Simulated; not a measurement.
Pr III, 57 electrons, occupied as [Xe] 4f2.5 6p0.5 (fractional occupations, a model configuration). Method: scalar-relativistic Kohn-Sham, LDA (Slater exchange, Perdew-Wang correlation), spin-polarised, spherical densities, finite nucleus; open shells are filled with parallel spins first (spin-orbit coupling, left out, can overturn this in heavy ions); Fermi nuclear charge, rms radius 4.8919 fm; computed with a radial shooting solver on a logarithmic mesh with Libxc functionals.

Local quantities along the radius. ELF = 1/(1 + alpha^2) is the electron localisation function; alpha = (tau - tau_W)/tau_unif compares the Pauli kinetic energy density with that of the uniform gas (summed over spins). tau is taken from the large components.

```
   r/bohr * ELF (the largest magnitude, 0.999, reaches the edge; | marks zero)
  0.00184 |                                                      *
 0.002513 |                                                      *
 0.003406 |                                                      *
 0.004654 |                                                      *
 0.006307 |                                                      *
 0.008616 |                                                      *
  0.01168 |                                                     *
  0.01595 |                                                  *
  0.02162 |                                       *
   0.0293 |                     *
  0.04003 |                  *
  0.05425 |                                *
  0.07412 |                                        *
   0.1005 |                               *
   0.1372 |                 *
    0.186 |                                *
   0.2541 |                                        *
   0.3444 |                 *
   0.4704 |                    *
   0.6376 |                                        *
    0.871 |                          *
     1.18 |                *
    1.613 |                                     *
    2.186 |                                 *
    2.986 |   *
    4.047 |   *
    5.529 |         *
    7.493 | *
    10.24 *
```

On this mesh the ELF has minima near r = 0.034, 0.14, 0.40, 1.0, 3.5 bohr, which separate the shells, and maxima near 0.074 (0.75), 0.25 (0.75), 0.64 (0.75), 1.9 (0.73), 5.5 (0.17).

The calculation behind this took 0.31 s of wall time on one thread (processor not recorded).
